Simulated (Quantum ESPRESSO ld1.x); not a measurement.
All-electron atom: Po XVIII in [Kr] 4d10 4f14 5s2 5p5 (the NIST ground configuration). Method: Dirac Kohn-Sham, BLYP, spin-unpolarised, spherical densities, point nucleus; open shells are shared between the two j in proportion to 2j + 1; computed with ld1.x of Quantum ESPRESSO 7.5.

Radial electron density D(r) = 4 pi r^2 rho(r):

```
   r/bohr * D(r) (the largest magnitude, 159, reaches the edge; | marks zero)
 0.001161 |     *
  0.00133 |      *
 0.001523 |        *
 0.001731 |          *
 0.001984 |            *
 0.002273 |              *
 0.002583 |                *
 0.002959 |                   *
  0.00339 |                      *
 0.003853 |                         *
 0.004415 |                            *
 0.005058 |                                *
 0.005748 |                                   *
 0.006586 |                                      *
 0.007545 |                                        *
 0.008576 |                                         *
 0.009825 |                                          *
  0.01126 |                                          *
  0.01279 |                                         *
  0.01466 |                                        *
  0.01679 |                                      *
  0.01909 |                                     *
  0.02187 |                                     *
  0.02505 |                                       *
  0.02847 |                                          *
  0.03262 |                                              *
  0.03737 |                                                  *
  0.04248 |                                                     *
  0.04866 |                                                      *
  0.05575 |                                                    *
  0.06337 |                                                 *
   0.0726 |                                             *
  0.08317 |                                          *
  0.09453 |                                           *
   0.1083 |                                               *
   0.1241 |                                                   *
    0.141 |                                                   *
   0.1616 |                                              *
   0.1851 |                                      *
   0.2104 |                                *
    0.241 |                             *
   0.2761 |                               *
   0.3139 |                                  *
   0.3596 |                                  *
    0.412 |                              *
   0.4682 |                       *
   0.5364 |                *
   0.6146 |           *
   0.6985 |        *
   0.8003 |     *
   0.9168 |   *
    1.042 |  *
    1.194 |*
    1.368 *
    1.555 *
    1.781 *
     2.04 *
    2.319 *
```

D(r) has 4 maxima, at r = 0.0103, 0.0479, 0.133, 0.340 bohr, and minima at 0.0205, 0.0852, 0.243 bohr, inside which lie 2.04, 11.01, 30.24 electrons.

Timing: the calculation behind this took 1.4 s on one thread (processor not recorded).
